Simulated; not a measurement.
Numerical settings for the nobelium ion No+, [Rn] 5f14 7s1. Calculated with a radial shooting solver on a logarithmic mesh with Libxc functionals: Dirac Kohn-Sham, LDA (Slater exchange, Perdew-Wang correlation), spin-unpolarised, spherical densities, finite nucleus; Fermi nuclear charge, rms radius 5.9 fm (estimated from 0.836 A^(1/3) + 0.57 fm). The defaults (mesh step 0.008 in ln r, mesh end at 40 bohr or more with all orbitals vanishing there, Anderson mixing 0.5 over 9 steps, residual threshold near 1e-9 with the energy settled to 1e-9 hartree or 1e-11 of itself, here a cap of 56 iterations) give E = -36741.756 hartree and 7s1/2 at -10.104 eV in 16 iterations. Run on one thread of a shared host, so times are rough (Intel(R) Xeon(R) Platinum 8488C): 0.35 s of CPU time, 0.35 s wall, 16 iterations on 2398 mesh points. Changes against that run (0 stands for a change within the tolerance of the run):

setting                    iterations  converged  E (mhartree)  e(7s1/2) (meV)  CPU (s)
mesh step in ln r 0.012            16        yes             0               0      0.2
mesh step in ln r 0.03             16        yes       +0.0384               0     0.08
mesh step in ln r 0.08              2         no      diverged               -     0.03
mesh end (bohr) 5                  15        yes         +80.8       +2.74e+03     0.23
mesh end (bohr) 8                  16        yes         +1.69           +94.7     0.23
residual threshold 0.001           10        yes             0           -1.18     0.18
residual threshold 1e-13           27        yes             0               0     0.36
mixing 0.01                        33        yes             0               0     0.63
linear mixing, mixing 1            56         no      +2.2e+06       +8.44e+03      4.7
linear mixing, mixing 0.2          56         no             0        -0.00337     0.93
mixing history 3                   18        yes             0               0     0.38
iteration cap 2                     2         no     +3.76e+03       -7.61e+03     0.07

Settings that end as converged yet miss the energy by more than 1 mhartree: mesh end (bohr) 5 (+0.0808 hartree); mesh end (bohr) 8 (+0.00169 hartree). A mesh that ends early acts as a hard wall.
